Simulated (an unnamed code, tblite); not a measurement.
Cost and result up the ladder for GaH2(NCS) (CH₂GaNS) (6 atoms). The state is a singlet with charge 0. Geometry: PBE0-D4/def2-SVP.

```xyz
6

Ga   -0.406    1.176   -0.562
H    -0.520    1.146   -2.112
H    -0.676    2.325    0.450
N     0.138   -0.409    0.200
C     0.495   -1.439    0.689
S     0.968   -2.800    1.336
```

The unnamed code on 4 threads of Intel Xeon Platinum 8488C on a shared host; xTB runs through tblite. Times are rough, summed over both states, and most runs start from the orbitals of an earlier one. PBE0-D4/def2-TZVP serves as the yardstick here, not as an exact answer. The other state is a triplet.

The xTB rows come from tblite.

xTB has no spin-polarisation term.

```tsv
level	functions	wall time	vertical triplet (eV)	difference from PBE0-D4/def2-TZVP (eV)
GFN1-xTB	30	-	4.35	0.61
GFN2-xTB	28	-	4.16	0.41
PBE-D4/def2-TZVP (with forces)	159	3.8 s	3.48	-0.27
PBE0-D4/def2-TZVP	159	6.6 s	3.74	0.00
r2SCAN-D4/def2-TZVP	159	7.1 s	3.54	-0.21
```
